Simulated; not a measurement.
Reactions of AlH8NSSi2 (`N[SiH2][AlH][SiH2]S`).

Gas-phase electronic energies from the program, PBE0-D4/def2-TZVP geometries. CBS: MP2 limit from def2 TZ/QZ plus the TZ coupled-cluster correction, frozen cores. This one scheme is used for every species. def2 core potentials past Kr. For Ge, Te outer-core shells are correlated without core-valence functions, which leaves a few kJ/mol of doubt a bond. Scalar relativity is left out up to krypton. Each species was taken in one conformer, which may not be the lowest. Close contacts that the SMILES don't draw, and that count in the energies: S···Al 2.50 Å in `N[SiH2][AlH][SiH2]S`.

Task: Order these by ΔE at CCSD(T)/CBS, lowest first. (An estimate is asked.)
A. `N[SiH2][AlH][SiH2]S` + H₂ → `N[SiH2][AlH2]` + `[SiH3]S`
B. `N[SiH2][AlH][SiH2]S` + `[NH2][GeH2][NH2]` → `N[SiH2][NH][GeH2][NH2]` + `[AlH2][SiH2]S`
C. `N[SiH2][AlH][SiH2]S` + CH₄ → `[CH3][AlH][SiH2]S` + `N[SiH3]`
D. `N[SiH2][AlH][SiH2]S` + H₂S → `S[SiH2]S` + `N[SiH2][AlH2]`
E. `N[SiH2][AlH][SiH2]S` → `[NH2][AlH][SiH2]S` + `[SiH2]`
F. `N[SiH2][AlH][SiH2]S` + `O[SiH2][SiH3]` → `[SiH3][SiH2]O[SiH2]S` + `N[SiH2][AlH2]`
G. `N[SiH2][AlH][SiH2]S` + H₂Te → `N[SiH2][AlH][TeH]` + `[SiH3]S`
H. `N[SiH2][AlH][SiH2]S` + `BNC` → `BN(C)[SiH2]S` + `N[SiH2][AlH2]`

Result: G (-1.07 eV), F (-0.97 eV), B (-0.64 eV), D (-0.33 eV), H (-0.12 eV), A (+0.10 eV), C (+0.22 eV), E (+1.99 eV).

Largest T1 diagnostic: 0.014, for `[SiH2]`.

Wall-clock times of runs on species here (2 to 14 atoms): PBE0-D4/def2-TZVP relaxation (20 runs), 0.15 s to 1.8 min each on 2 to 4 threads, plus one NVIDIA H100 GPU for one of the runs; PBE0-D4/def2-TZVP vibrational analysis (15 runs), 0.15 s to 3.9 min each on 2 to 4 threads. They ran on various AMD EPYC, Arm Neoverse and Intel Xeon processors (where recorded). Some hosts and some GPUs were shared, so the times are rough. The program was a development build.
